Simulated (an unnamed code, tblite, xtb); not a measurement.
# CH6BClOSi (SMILES CB(Cl)O[SiH3]): the dipole moment, rung by rung

The species is CH6BClOSi (11 atoms), meant as a singlet with charge 0. SMILES: `CB(Cl)O[SiH3]`. The shape is that of a PBE0-D4/def2-TZVP optimisation. This is one conformer, not always the lowest.

```xyz
11

C    -0.7401   -0.9881    1.6728
B     0.0291   -0.5545    0.3902
Cl    1.2650   -1.6540   -0.2954
O    -0.1904    0.6154   -0.2325
Si    0.4842    1.3055   -1.5889
H    -0.0392   -1.1716    2.4928
H    -1.4664   -0.2388    1.9897
H    -1.2587   -1.9366    1.5044
H    -0.1928    2.6122   -1.7509
H     1.9392    1.5037   -1.3887
H     0.2354    0.4496   -2.7729
```

Quantity: the dipole moment, in D. The values are calculated.

| level | kind | program | value (D) | CPU time |
| --- | --- | --- | --- | --- |
| IPEA1-xTB | semi-empirical | tblite | 2.25 | – |
| GFN2-xTB | semi-empirical | tblite | 1.80 | – |
| GFN0-xTB | semi-empirical | xtb | 1.91 | – |
| GFN1-xTB | semi-empirical | xtb | 1.53 | – |
| HF/STO-3G | Hartree–Fock | unnamed code | 2.38 | 0.82 s |
| HF/3-21G | Hartree–Fock | unnamed code | 1.61 | 1.2 s |
| HF/def2-SVP | Hartree–Fock | unnamed code | 0.83 | 3.6 s |
| SVWN5/cc-pVDZ | LDA | unnamed code | 0.87 | 5.5 s |
| B3LYP/6-31G* (spherical functions) | global hybrid | unnamed code | 1.09 | 6.9 s |
| B3LYP/6-31G* (Cartesian functions) | global hybrid | unnamed code | 1.08 | 7.2 s |

The values span 0.83 to 2.38 D. Magnitudes only: a small dipole may point the other way at some levels. Sets without polarisation functions give poor dipoles. Without the sets that lack polarisation functions the rows with a basis span only 0.83 to 1.09 D. Times are those of the runs behind each value, whatever else they computed, on shared processors of several kinds: orders of magnitude only.

Hardware for the timed runs behind this: one thread of AMD EPYC 9R45 (Zen 5). The hosts were shared with other jobs. The unnamed code was a development build.
